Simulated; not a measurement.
Question: Coulomb parameter of the 5f shell of the uranium ion U+ in the model configuration [Rn] 5f4 7s1, as a second difference U = [E(n + 0.25) + E(n - 0.25) - 2 E(n)] / (0.25)^2 with all orbitals relaxed. "Bare": the charge of the atom changes with n. "Screened": the 7s shell takes up the change at fixed total charge, which measures U(5f,5f) + U(7s,7s) - 2 U(5f,7s). All-electron calculation, Dirac Kohn-Sham, PBE, spin-unpolarised, spherical densities, point nucleus; open shells are shared between the two j in proportion to 2j + 1. Program: a radial shooting solver on a logarithmic mesh with Libxc functionals. Estimate both.

Answer: U(bare) = 9.745 eV, U(screened by 7s) = 2.352 eV.

Run times: 5 timed runs behind this took 0.24 to 0.26 s of wall time each (median 0.25 s), on one thread (processor not recorded).
